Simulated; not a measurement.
Results of a calculation; reference values are marked as such.
N2+, 5 electrons, occupied as [He] 2s2 2p1. Code: a radial shooting solver on a logarithmic mesh with Libxc functionals. Model: scalar-relativistic Kohn-Sham, r2SCAN, spin-unpolarised, spherical densities, finite nucleus; meta-GGA in the generalised Kohn-Sham scheme; Fermi nuclear charge, rms radius 2.5582 fm.

Unscreened Slater integrals over Kohn-Sham orbitals (hartree).

| integral | value |
|---|---|
| F0(2p,2p) | 0.79857 |
| F2(2p,2p) | 0.37233 |
| F0(2p,2s) | 0.78174 |
| G1(2p,2s) | 0.48006 |
| F0(2p,1s) | 1.1163 |
| G1(2p,1s) | 0.13105 |
| F0(2s,2s) | 0.77213 |
| F0(2s,1s) | 1.0839 |
| G0(2s,1s) | 0.084906 |
| F0(1s,1s) | 4.1216 |

Derived for the open shells (J is the average intra-shell exchange parameter used in DFT+U). 2p: J = F2/5 = 0.07447 hartree.

The calculation behind this took 0.04 s of wall time on one thread (processor not recorded).
